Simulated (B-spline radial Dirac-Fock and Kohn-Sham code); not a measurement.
# The L3 (2p3/2) hole of curium ions: width and yield against charge

The computed values come from a radial atomic solver: independent-particle radiative and Coulomb Auger rates from relativistic LDA hole-state orbitals, with Dirac-Fock energies. Tabulated ground configurations, configuration averages; single configurations, so decays that open only by mixing (as 1s 2s² with 1s 2p² in Be-like ions) are missing and such tiny yields are far too low.

```
 ion               configuration  radiative (eV)  non-radiative (eV)  yield
  Cm            [Rn] 5f7 6d1 7s2            4.37                4.81  0.476
 Cm⁺                [Rn] 5f7 7s2            4.37                4.81  0.476
Cm²⁺                    [Rn] 5f8            4.36                4.81  0.476
Cm³⁺                    [Rn] 5f7            4.37                4.81  0.476
Cm⁴⁺                    [Rn] 5f6            4.37                4.82  0.476
Cm⁵⁺                    [Rn] 5f5            4.37                4.82  0.475
Cm⁶⁺                    [Rn] 5f4            4.37                4.82  0.475
Cm⁷⁺  [Xe] 4f14 5d10 5f5 6s2 6p4            4.37                4.82  0.476
```
